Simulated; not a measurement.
Reactions of CH$_{3}$BClFO (`OBC(F)Cl`).

Isolated molecules relaxed with PBE0-D4/def2-TZVP; ΔE leaves out vibrations. CCSD(T)/CBS adds triple-zeta CCSD(T) − MP2 to the extrapolated MP2 energy (def2 sets, frozen cores). This one scheme is used for every species. Functionals use def2-TZVPP. B3LYP here is the variant with VWN-RPA as its local correlation; programs differ in this. def2 core potentials past Kr. For Ga, Te outer-core shells are correlated without core-valence functions, which leaves a few kJ/mol of doubt a bond. Scalar relativity is left out up to krypton. Each species was taken in one conformer, which may not be the lowest. Close contacts that the SMILES don't draw, and that count in the energies: Ga···O 2.21 Å in `OB[NH][GaH2]`.

```tsv
reaction	CCSD(T)/CBS(def2) (kJ/mol)
`OBC(F)Cl` + H₂Te → `OB[TeH]` + `FCCl`	?
`OBC(F)Cl` + `[SiH3][SiH2]S` → `OB([SiH3])C(F)Cl` + `[SiH3]S`	33
`OBC(F)Cl` + `[NH2][GaH2]` → `OB[NH][GaH2]` + `FCCl`	-92
`OBC(F)Cl` + `[NH2][AlH2]` → `OB[NH][AlH2]` + `FCCl`	-94
`OBC(F)Cl` + `CS[SiH3]` → `CS[SiH2]BO` + `FCCl`	33
```

Question: Fill in the missing values. (An estimate is asked.)

Answer: The calculation gave: `OBC(F)Cl` + H₂Te → `OB[TeH]` + `FCCl`: -42.8 kJ/mol.

Largest T1 diagnostic: 0.014, for `[NH2][GaH2]`.

Wall times of runs on species here (3 to 12 atoms): PBE0-D4/def2-TZVPP single point (13 runs), 0.25 to 6.5 s each; CCSD(T)/def2-TZVPP single point (13 runs), 0.75 s to 4.5 min each. They ran on 2 to 4 threads of various AMD EPYC, Arm Neoverse and Intel Xeon processors (where recorded). Some hosts were shared, and the program was a development build.
